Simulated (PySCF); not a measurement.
Species: C₆H₈BrFSi.
Atom-mapped SMILES: `[CH2:1]=[CH:2][C@@H:3]1[C:4]([Br:5])=[CH:6][CH2:7][Si@@H:8]1[F:9]`

Definitions: NICS(0) = −σiso at the ring centroid; NICS(1) = −σiso and NICS(1)zz = −σzz at ±1 Å along the ring normal z. Level: GIAO PBE0/pcSseg-1 (PySCF, non-relativistic, gas phase) on the GFN2-xTB geometry, one conformer. Spin–orbit coupling is left out although an atom past zinc is present.

Ring bond lengths (Å), with Mayer bond orders in brackets: C3–C4 1.501 (1.01), C4–C6 1.323 (1.80), C6–C7 1.501 (1.04), C7–Si8 1.904 (0.88), Si8–C3 1.920 (0.81).

Task: Give the NICS values of each ring in ppm.

Result: 
| ring | type | NICS(0) | NICS(1), two faces | NICS(1)zz, two faces | rms pucker (Å) | centre to ring atoms, mean (Å) |
| --- | --- | --- | --- | --- | --- | --- |
| C3–C4–C6–C7–Si8 | 5-membered ring with Si; formal bonds 1 double, 4 single | -1.8 | -3.3 / -1.8 | -1.8 / 1.3 | 0.01 | 1.38 |

Task: What do they say, and how far can they be read as aromaticity?

Result: 
- C3–C4–C6–C7–Si8: mean NICS(1)zz -0.2 ppm, near zero. C3, C7, Si8 have four or more neighbours; no verdict on aromaticity is drawn. The two faces differ by 3.1 ppm, so no symmetry operation interchanges them.

Task: List the ring angles and the Hirshfeld charges of the ring atoms.

Result: 
- C3–C4–C6–C7–Si8: C3 102.3° (-0.123 e), C4 121.2° (-0.004 e), C6 117.8° (-0.056 e), C7 104.4° (-0.162 e), Si8 94.3° (+0.468 e); sum 539.9° against 540° for a flat convex ring.

Task: What are the shieldings of the ring atoms and their hydrogens in the same run (means over atoms taken as equivalent)?

Result: 
```csv
atoms,environment,σ isotropic (ppm)
C3,sp3 carbon bound to silicon,137.0
C4,fully substituted alkene carbon,36.3
C6,alkene CH carbon,48.3
C7,sp3 carbon bound to silicon,163.6
Si8,fluorine-bound silicon,321.1
H on C3,methine hydrogen,29.03
H on C6,vinylic hydrogen,25.41
H on C7,methylene hydrogen,29.70
H on C7,methylene hydrogen,29.85
H on Si8,Si–H hydrogen,26.20
```

Timing: the PBE0/pcSseg-1 NMR shielding run behind this (17 atoms in its input) took 94 s on one thread of Arm Neoverse N1, with a peak memory of 0.99 GiB. The host was shared with other jobs, which can slow a run.
